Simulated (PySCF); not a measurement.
Isomers of C5H5FO2, mass 116.027 u with the commonest isotopes. Theory: PBE0/def2-SVPD in PySCF (dipole) on a GFN2-xTB geometry, gas phase. One conformer each, none proved a minimum here; rigid rotors.

Task: Order these by radius of gyration √(Σ m r²/M), smallest first.
A. `[CH3:1][O:2][C:3]1=[CH:4][C:5](=[O:6])[C@H:7]1[F:8]` with C1–O2–C3–C4 -1°
B. `[O:1]=[CH:2][O:3][C@@H:4]1[CH:5]=[CH:6][C@@H:7]1[F:8]` with O1–C2–O3–C4 3°, C2–O3–C4–C5 -171°
C. `[CH2:1]=[C:2]([F:3])/[CH:4]=[CH:5]\[C:6](=[O:7])[OH:8]` with C1–C2–C4–C5 169°, C4–C5–C6–O7 123°, C5–C6–O8–H 178°

Result: B (1.867 Å), C (1.951 Å), A (1.989 Å).

Task: Order these by rotational constant B, largest first.
A. `[CH2:1]=[C:2]([F:3])/[CH:4]=[CH:5]\[C:6](=[O:7])[OH:8]` with C1–C2–C4–C5 169°, C4–C5–C6–O7 123°, C5–C6–O8–H 178°
B. `[CH3:1][O:2][c:3]1[cH:4][o:5][c:6]([F:7])[cH:8]1` with C1–O2–C3–C4 180°
C. `[O:1]=[CH:2][O:3][C@@H:4]1[CH:5]=[CH:6][C@@H:7]1[F:8]` with O1–C2–O3–C4 3°, C2–O3–C4–C5 -171°
D. `[CH3:1][O:2][C:3]1=[CH:4][C:5](=[O:6])[C@H:7]1[F:8]` with C1–O2–C3–C4 -1°

Result: C (1642 MHz), D (1486 MHz), A (1408 MHz), B (1355 MHz).

Task: Order these by rotational constant C, smallest first.
A. `[CH2:1]=[C:2]([F:3])/[CH:4]=[CH:5]\[C:6](=[O:7])[OH:8]` with C1–C2–C4–C5 169°, C4–C5–C6–O7 123°, C5–C6–O8–H 178°
B. `[CH3:1][O:2][C:3]1=[CH:4][C:5](=[O:6])[C@H:7]1[F:8]` with C1–O2–C3–C4 -1°
C. `[O:1]=[CH:2][O:3][C@@H:4]1[CH:5]=[CH:6][C@@H:7]1[F:8]` with O1–C2–O3–C4 3°, C2–O3–C4–C5 -171°
D. `[CH3:1][O:2][c:3]1[cH:4][o:5][c:6]([F:7])[cH:8]1` with C1–O2–C3–C4 180°
E. `[O:1]=[C:2]1[O:3][CH2:4][CH:5]=[C:6]1[CH2:7][F:8]` with C5–C6–C7–F8 0°

Result: D (1089 MHz), B (1127 MHz), E (1158 MHz), A (1238 MHz), C (1351 MHz).

```tsv
SMILES	point group	Ia (u·Å²)	Ib (u·Å²)	Ic (u·Å²)	κ	μa (D)	μb (D)	μc (D)
O=CO[C@@H]1C=C[C@@H]1F	C1	127.44	307.71	374.10	-0.78	2.25	2.02	0.08
COC1=CC(=O)[C@H]1F	C1	129.81	340.13	448.39	-0.74	5.69	1.39	0.70
COc1coc(F)c1	Cs	94.33	372.88	464.00	-0.88	1.97	1.31	0.00
C=C(F)/C=C\C(=O)O	C1	115.84	358.86	408.31	-0.89	2.23	0.95	1.71
O=C1OCC=C1CF	Cs	138.99	303.79	436.38	-0.59	0.57	3.54	0.00
```

Time and hardware: 5 timed runs behind this (TDDFT PBE0/def2-SVPD; inputs of 13 atoms) needed 24 to 41 s of wall time each (median 33 s), on one thread of various Arm Neoverse and Intel Xeon processors (where recorded). Some hosts were shared with other jobs.
